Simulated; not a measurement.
`BN([SiH3])CC=C` + NH₃ → `C=CCN` + `BN[SiH3]`  (substitution at a C–N bond)

Gas-phase electronic energies from the program, PBE0-D4/def2-TZVP geometries. CBS: MP2 limit from def2 TZ/QZ plus the TZ coupled-cluster correction, frozen cores. This one scheme is used for every species. Functionals use def2-TZVPP. HSE06 is defined as in plane-wave codes. Each species was taken in one conformer, which may not be the lowest.

| level | ΔE (kJ/mol) |
| --- | --- |
| PBE-D4 | 16.7 |
| BLYP-D4 | 18.0 |
| CAM-B3LYP-D4 | 12.6 |
| ωB97X-V | 12.6 |
| r2SCAN | 12.0 |
| HSE06 | 7.4 |
| LC-ωPBE | 7.1 |
| SCS-MP2/def2-TZVPP | 15.7 |

(1) What does CCSD(T)/CBS give? (An estimate is asked.)

Largest T1 diagnostic among the species: 0.012.

Results:

(1) The calculation gave: +17.2 kJ/mol. The listed levels differ from it by -0.5, 0.8, -4.6, -4.6, -5.2, -9.8, -10.1, -1.5 kJ/mol.

At CCSD(T), def2-SVP lies −3.4 kJ/mol from the extrapolated value and def2-TZVPP −0.3 kJ/mol. The D4 term adds +13.2 kJ/mol with B3LYP and +7.7 kJ/mol with PBE0; it sums over pairs of atoms, weighted by their polarisabilities, and B3LYP, whose exchange is more repulsive, gets the larger term.

B3LYP here is the variant with VWN-RPA as its local correlation; programs differ in this.

CCSD(T)/CBS has its own doubt, a few kJ/mol and more with outer-core shells, so smaller differences from it don't rank the levels.

Wall times of runs on species here (4 to 16 atoms): LC-wPBE/def2-TZVPP single point (3 runs), 0.75 to 1.9 s each; PBE0-D4/def2-TZVP vibrational analysis (4 runs), 7.5 s to 2.8 min each. They ran on 2 to 4 threads of various AMD EPYC and Arm Neoverse processors (where recorded). Some hosts were shared with other jobs. The program was a development build.
